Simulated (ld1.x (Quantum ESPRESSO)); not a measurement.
# Building the RRKJ potential for polonium (LDA (PZ), fully relativistic).

ld1.x (Quantum ESPRESSO) 7.5 was run on this input:

```
&input
   title='Po', zed=84., rel=2, dft='PZ', iswitch=3,
   config='[Xe] 4f14 5d10 6s2 6p2', rel_dist='average',
   nld=3, rlderiv=1.90, eminld=-5.0, emaxld=5.0, deld=0.02
 /
 &inputp
   pseudotype=2, tm=.false., lloc=0,
   nlcc=.true., new_core_ps=.true., rcore=0.80,
   file_pseudopw='Po.UPF', file_wfcaegen='ae.wfc', file_wfcncgen='nc.wfc', file_beta='beta', file_chi='chi'
 /
2
6P  2  1   2.00   0.00  1.70  1.70  0.0
6S  1  0   2.00   0.00  1.75  1.75  0.0
 &test
   configts(1)='6s2 6p2'
 /
```

Command:

```bash
ld1.x < Po.in > Po.out
```

Output (shortened: banner, matrices, multipoles, cross overlaps and the repeated all-electron block are left out):

```
[... start of the log left out ...]
     s(6S/6S) =  1.000000  <r> =   1.9709  <r2> =    4.3504  r(max) =   1.7668
     s(6P/6P) =  1.000000  <r> =   2.2916  <r2> =    5.9103  r(max) =   2.0021
     s(6P/6P) =  1.000000  <r> =   2.5436  <r2> =    7.2674  r(max) =   2.2405

     ------------------------ End of All-electron run ------------------------

     --------------------- Generating NC pseudopotential ---------------------

      Generating local pot.: lloc=0, matching radius rcloc =   1.7500

      Computing core charge for nlcc:

       r > 0.80 : true rho core
      Core charge pseudized with two Bessel functions
      Integrated core pseudo-charge :  30.20

     Fully relativistic calculation: |psi|^2

     Wfc 6P LC norm =  0.99989307 SC norm =  0.00010614 missing  0.00000079

     Wfc 6P LC norm =  0.99991282 SC norm =  0.00007623 missing  0.00001095

      Wfc   6P  rcut= 1.681  Estimated cut-off energy=       59.95 Ry
      This function has    0 nodes for 0 < r <    1.681
     Message from routine compute phi:
     negative determinant

      ld=   1.114790 f2ae -1.530136 faenor  0.123655
           1        1284        1283   98.907315164541899

 %%%%%%%%%%%%%%%%%%%%%%%%%%%%%%%%%%%%%%%%%%%%%%%%%%%%%%%%%%%%%%%%%%%%%%%%%%%%%%
     Error in routine compute_chi (1):
     n is too large
 %%%%%%%%%%%%%%%%%%%%%%%%%%%%%%%%%%%%%%%%%%%%%%%%%%%%%%%%%%%%%%%%%%%%%%%%%%%%%%

     stopping ...
```

The run stopped because the Bessel-function wave could not be built (negative determinant in compute_phi), and the routine for χ then failed on it.

The run took about 0.13 s on one core of a shared server CPU.
